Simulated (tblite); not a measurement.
Species: C4H4FO2 (doublet state).
Geometry (GFN2-xTB, Å), atoms numbered from 1 in this order:
```xyz
11
C4H4FO2 angstrom
O      0.467    0.978    1.591
C      1.310    0.284    1.084
C      1.146   -0.504   -0.151
F      2.281   -1.179   -0.467
C      0.082   -0.547   -0.919
C     -1.283   -0.048   -0.936
O     -1.863    0.100    0.331
H      2.326    0.185    1.500
H     -1.284    0.906   -1.496
H     -1.926   -0.746   -1.486
H     -1.249    0.574    0.922
```

Structure optimised with GFN2-xTB, isolated species. This method treats the open shell by occupation alone, without spin polarisation.

Masses are those of the commonest isotopes; rigid-rotor values at the optimised geometry. The values belong to one conformer with, in the numbering `[O:1]=[CH:2]/[C:3]([F:4])=[C:5]\[CH2:6][OH:7]`, O1–C2–C3–F4 180°, C3–C5–C6–O7 -31°, C5–C6–O7–H 48°.

Q: What are A, B and C (MHz)?

A: Ia = 126.19, Ib = 232.86, Ic = 346.28 u·Å²; 505379 MHz·u·Å²/I gives A = 4005, B = 2170, C = 1459 MHz.

Q: Classify the top.

A: An asymmetric top; Ray's κ = -0.442.

Q: Is it planar, by Δ = Ic − Ia − Ib?

A: Not planar: Δ = Ic − Ia − Ib = -12.77 u·Å². For a rigid frame Δ = −2 Σ m c², so Σ m c² = 6.38 u·Å² lies off the ab plane: 1.92 from hydrogen and 4.46 from heavier atoms. The atom farthest from that plane is 1.36 Å away.

Q: Give the other two planar moments, Paa and Pbb, and the rms extents of the mass along the axes.

A: Paa = Σ m a² = (Ib + Ic − Ia)/2 = 226.48 and Pbb = Σ m b² = (Ia + Ic − Ib)/2 = 119.80 u·Å². With the mass M = 103.02 u, the rms extents √(P/M) along a, b and c are 1.48, 1.08, 0.25 Å.

Q: Estimate the classical rotational partition function at 50 K, 100 K and 298.15 K.

A: Point group C1, symmetry number σ = 1; q = (√π/σ)·√((kT/h)³/(ABC)), k/h = 20836.6 MHz/K: 16700 at 50 K, 47300 at 100 K, 244000 at 298.15 K.

For this open shell read J as N, the rotation without spin; fine and hyperfine splittings come on top. Its GFN2-xTB frequencies are all real (lowest 92 cm⁻¹). No vibrational averaging or centrifugal distortion is included, and the geometry carries the error of its method.

Hardware: an Arm Neoverse V1 with one thread, no GPU, on a shared host. Cost: 0.25 s of wall time. That covers the optimisation of the geometry.

The numbers are calculated, not measured.
